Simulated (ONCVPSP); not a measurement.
## Building the ONCV potential for osmium (PBE, fully relativistic).

osmium (Os), optimised norm-conserving Vanderbilt (ONCV), made with ONCVPSP 4.0.1 (PBE, fully relativistic). Core [Xe] 4f14, reference 5d6 6s2. Waves: 6s: rc 2.20 bohr, ncon 4, nbas 7, qcut 3.3 1/bohr, 3 projectors, debl 0.4 Ha; p scattering state at 0.02 Ha: rc 1.80 bohr, ncon 4, nbas 9, qcut 5.4 1/bohr, 1 projector; 5d: rc 2.20 bohr, ncon 3, nbas 8, qcut 6.3 1/bohr, 2 projectors, debl 2.2 Ha; f scattering state at 0.23 Ha: rc 2.35 bohr, ncon 3, nbas 6, qcut 5 1/bohr, 3 projectors, debl 3.8 Ha. Local part: polynomial inside 1.55 bohr (lpopt 5, dvloc0 -1 Ha). Core correction: none.

Open shells are filled in proportion to 2j + 1.

All-electron outer shells of the reference configuration (PBE, scalar-relativistic, ld1.x):

| shell | level (eV) | outermost node (bohr) | outermost maximum (bohr) |
| --- | --- | --- | --- |
| 5p | -50.84 | 0.55 | 1.03 |
| 5d | -6.25 | 0.60 | 1.36 |
| 6s | -6.15 | 1.20 | 2.48 |

(1) Does this generation succeed?

Answers

(1) No. ONCVPSP 4.0.1 stopped with "ERROR pspot: first pseudo wave function has node, program will stop": the optimised pseudo-wave of the first projector has a node, so the radial equation cannot be inverted for a potential. It happened in the s channel.

The ONCVPSP run behind this lasted 0.5 s of wall time on one thread (processor not recorded).
